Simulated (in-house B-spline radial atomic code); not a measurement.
Whole-atom quantities along the 69-electron series, configuration 1s2 2s2 2p6 3s2 3p6 3d10 4s2 4p6 4d10 4f14 5s2 5p6 5d3/2(1). Breit and QED terms are first order and not part of the total energy; the density at the nucleus is averaged over the nuclear charge. Computed with an all-electron radial atomic-structure program (B-spline basis): Dirac-Hartree-Fock, jj configuration that fills j = l - 1/2 first, finite nuclei.

```tsv
ion	Z	E/Z² (Eh)	Σ<r²> (bohr²)	n(0)/Z³ (bohr⁻³)	Lamb diamagnetic shielding (ppm)	repulsion over attraction	Breit energy (eV)	self-energy (eV)	vacuum polarisation (eV)
Au10+	79	-3.0458	18.761	3.9456	10658	0.13916	576.94	491.85	-95.3
Hg11+	80	-3.0649	17.624	4.1099	10867.3	0.13778	603.08	517.03	-101.65
Tl12+	81	-3.0839	16.601	4.2885	11079.1	0.13639	630.11	543.32	-108.41
Pb13+	82	-3.1028	15.675	4.4722	11293.2	0.13499	658.04	570.78	-115.58
Bi14+	83	-3.1218	14.833	4.6681	11510	0.13358	686.91	599.46	-123.21
Po15+	84	-3.1406	14.063	4.8662	11729.4	0.13218	716.73	629.4	-131.3
At16+	85	-3.1595	13.356	5.1031	11951.9	0.13077	747.55	660.64	-139.95
```

Task: With what power of Z does the column «Breit energy (eV)» change over this range?

Result: A fit of the logarithm of its size against log Z from Z = 79 to 85 has slope 3.54.

Cost: 7 timed runs behind this took 0.93 to 1.6 s of wall time each (median 1.1 s), on one thread (processor not recorded).
